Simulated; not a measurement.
The numbers below are computed, except where a source is named.
Es3+, 96 electrons, occupied as [Rn] 5f10 (the NIST ground configuration).

Level of theory: scalar-relativistic Kohn-Sham, MS2 meta-GGA, spin-unpolarised, spherical densities, finite nucleus; meta-GGA in the generalised Kohn-Sham scheme; Fermi nuclear charge, rms radius 5.85 fm (estimated from 0.836 A^(1/3) + 0.57 fm) (a radial shooting solver on a logarithmic mesh with Libxc functionals).

Energy parts (eV):
total: -919536.90
kinetic: 1117555.36
electron-nucleus: -2358324.99
Hartree: 335843.19
exchange-correlation: -14610.47

Orbitals (lengths in bohr, moments of r in powers of bohr; <r^-3> diverges for s and p1/2):
| orbital | occ. | eigenvalue (eV) | <r^2> | <r^-3> | <1/r> | <r^4> |
|---|---|---|---|---|---|---|
| 1s | 2 | -139095.4 | 0.0002113 | - | 140.9 | 1.311e-07 |
| 2s | 2 | -26807.09 | 0.003122 | - | 33.27 | 0.00001726 |
| 2p | 6 | -21645.89 | 0.002916 | 65320 | 26.56 | 0.00001707 |
| 3s | 2 | -6951.873 | 0.02002 | - | 12.17 | 0.0006064 |
| 3p | 6 | -5541.125 | 0.02218 | 16310 | 10.31 | 0.0007700 |
| 3d | 10 | -4452.309 | 0.01861 | 1684 | 9.471 | 0.0006023 |
| 4s | 2 | -1870.554 | 0.09094 | - | 5.328 | 0.01178 |
| 4p | 6 | -1410.593 | 0.1083 | 4456 | 4.596 | 0.01702 |
| 4d | 10 | -994.6330 | 0.1173 | 425.9 | 4.145 | 0.02099 |
| 4f | 14 | -572.2523 | 0.1117 | 97.92 | 3.805 | 0.02164 |
| 5s | 2 | -450.0114 | 0.3737 | - | 2.453 | 0.1945 |
| 5p | 6 | -303.8124 | 0.4804 | 1131 | 2.092 | 0.3275 |
| 5d | 10 | -162.3207 | 0.6487 | 91.11 | 1.760 | 0.6311 |
| 6s | 2 | -86.7532 | 1.786 | - | 1.047 | 4.561 |
| 6p | 6 | -52.3050 | 2.773 | 177.6 | 0.8186 | 11.34 |
| 5f | 10 | -33.8566 | 1.439 | 11.14 | 1.215 | 4.159 |

The highest occupied level is 5f at -33.857 eV. The electron density at the nucleus is 1.255e+07 e/bohr^3 (large components only). The density falls to 0.001 e/bohr^3 at r = 3.33 bohr. For comparison, the ionisation energy in NIST's Atomic Spectra Database is 38.8 eV (semi-empirical). In exact Kohn-Sham theory the highest level is minus the ionisation energy, but local and semilocal functionals leave it too shallow, through self-interaction and a potential that decays too fast; potentials with the right tail come closer.

Beside tabulated values, note that spin-unpolarised runs miss the spin-polarisation part of the exchange energy of open shells, and scalar-relativistic runs lack spin-orbit coupling.

The run behind this needed 0.24 s (wall time) on one thread (processor not recorded).
